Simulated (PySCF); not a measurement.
I2Sb, charge +1, singlet, geometry from GFN2-xTB (core potentials on I, Sb). Base run: PySCF with SVWN5/def2-SVP.

Input for PySCF:
```python
from pyscf import gto, scf, dft

mol = gto.M(
    atom='''
Sb    0.996367    0.495281    0.280944
I    -0.840635    1.264373   -1.503076
I    -0.118133   -1.740964    1.232734
''',
    basis='def2-svp',
    ecp={'I': 'def2-svp', 'Sb': 'def2-svp'},
    charge=1,
    spin=0,
    verbose=4,
)

mf = dft.RKS(mol)
mf.xc = 'lda,vwn'
mf.kernel()
mf.analyze()
```

Each row names what was changed in the base input (with any setting that the change needs).

| change | ΔE vs base (eV) | outcome |
|---|---|---|
| base | 0.00 | converged |
| charge = 0; multiplicity = 2 | -7.68 | converged |
| charge = 2; multiplicity = 4 | - | not converged |
| charge = 1; multiplicity = 3 | - | not converged |
| charge = 3; multiplicity = 1 | - | not converged |
| reference = unrestricted | 0.00 | converged |
| charge = 1; multiplicity = 5; reference = restricted open-shell | - | not converged |
| charge = 2; multiplicity = 4; reference = restricted open-shell | - | not converged |
| charge = 1; multiplicity = 5 | - | not converged |
| charge = 2; multiplicity = 2 | 14.53 | converged |

Open shells are given as the SCF converged; they aren't shown to be the lowest states, and a large step between rows can be another state.

All states are at the same geometry, so the differences are vertical. Another spin state of an ion may lie lower. Anions depend strongly on diffuse functions, and one that lies above the neutral species isn't bound at this level. A row whose <S^2> is well above S(S+1) is a mixture of spin states.
